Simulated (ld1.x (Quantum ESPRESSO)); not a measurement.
## Pseudopotential generation for promethium: PAW, PBE, scalar-relativistic.

The input file (ld1.x (Quantum ESPRESSO) 7.5):

```
&input
   title='Pm', zed=61., rel=1, dft='PBE', iswitch=3,
   config='[Xe] 4f5 5d0 6s1.5 6p0',
   nld=4, rlderiv=4.90, eminld=-2.0, emaxld=5.0, deld=0.02
 /
 &inputp
   pseudotype=3, lpaw=.true., tm=.true., lloc=-1, rcloc=1.25,
   nlcc=.true., new_core_ps=.true.,
   which_augfun='PSQ', rmatch_augfun_nc=.true.,
   file_pseudopw='Pm.UPF', file_wfcaegen='ae.wfc', file_wfcncgen='nc.wfc', file_beta='beta', file_chi='chi', file_wfcusgen='us.wfc'
 /
8
6S  1  0   1.50   0.00  3.35  3.80  0.0
6S  1  0   0.00   0.65  3.35  3.80  0.0
6P  2  1   0.00   0.00  3.30  4.50  0.0
6P  2  1   0.00   0.20  3.30  4.50  0.0
5D  3  2   0.00   0.00  2.60  3.40  0.0
5D  3  2   0.00   0.85  2.60  3.40  0.0
4F  4  3   5.00   0.00  1.20  1.60  0.0
4F  4  3   0.00   3.85  1.20  1.60  0.0
 &test
   configts(1)='4f5 5d0 6s1.5 6p0'
 /
```

Command:

```bash
ld1.x < Pm.in > Pm.out
```

The program printed (shortened: banner, matrices, multipoles, cross overlaps and the repeated all-electron block are left out):

```
[... start of the log left out ...]
       (This warning will only be printed once per wavefunction)

       Zero norm: self consistency problem; state:  3 (l=  0, j=0.0)
       Zero norm: self consistency problem; state:  3 (l=  0, j=0.0)
       Zero norm: self consistency problem; state:  3 (l=  0, j=0.0)
       Zero norm: self consistency problem; state:  3 (l=  0, j=0.0)
       Zero norm: self consistency problem; state:  3 (l=  0, j=0.0)
       Zero norm: self consistency problem; state:  3 (l=  0, j=0.0)
       Zero norm: self consistency problem; state:  3 (l=  0, j=0.0)
       Zero norm: self consistency problem; state:  3 (l=  0, j=0.0)
       Zero norm: self consistency problem; state:  3 (l=  0, j=0.0)
       Zero norm: self consistency problem; state:  3 (l=  0, j=0.0)
       Zero norm: self consistency problem; state:  3 (l=  0, j=0.0)
       Zero norm: self consistency problem; state:  3 (l=  0, j=0.0)
       Zero norm: self consistency problem; state:  3 (l=  0, j=0.0)
       Zero norm: self consistency problem; state:  3 (l=  0, j=0.0)
       Zero norm: self consistency problem; state:  3 (l=  0, j=0.0)
       Zero norm: self consistency problem; state:  3 (l=  0, j=0.0)
       Zero norm: self consistency problem; state:  3 (l=  0, j=0.0)
       Zero norm: self consistency problem; state:  3 (l=  0, j=0.0)
       Zero norm: self consistency problem; state:  3 (l=  0, j=0.0)
       Zero norm: self consistency problem; state:  3 (l=  0, j=0.0)
       Zero norm: self consistency problem; state:  3 (l=  0, j=0.0)
       Zero norm: self consistency problem; state:  3 (l=  0, j=0.0)
       Zero norm: self consistency problem; state:  3 (l=  0, j=0.0)
       Zero norm: self consistency problem; state:  3 (l=  0, j=0.0)
       Zero norm: self consistency problem; state:  3 (l=  0, j=0.0)
       Zero norm: self consistency problem; state:  3 (l=  0, j=0.0)
       Zero norm: self consistency problem; state:  3 (l=  0, j=0.0)

 %%%%%%%%%%%%%%%%%%%%%%%%%%%%%%%%%%%%%%%%%%%%%%%%%%%%%%%%%%%%%%%%%%%%%%%%%%%%%%
     Error in routine run_pseudo (1):
     Errors in PS-KS equation
 %%%%%%%%%%%%%%%%%%%%%%%%%%%%%%%%%%%%%%%%%%%%%%%%%%%%%%%%%%%%%%%%%%%%%%%%%%%%%%

     stopping ...
```

The run stopped because the pseudo-atom solver did not find the valence states with the expected number of nodes, which is the usual sign of a ghost state.

The run took about 0.92 s on one core of a shared server CPU.
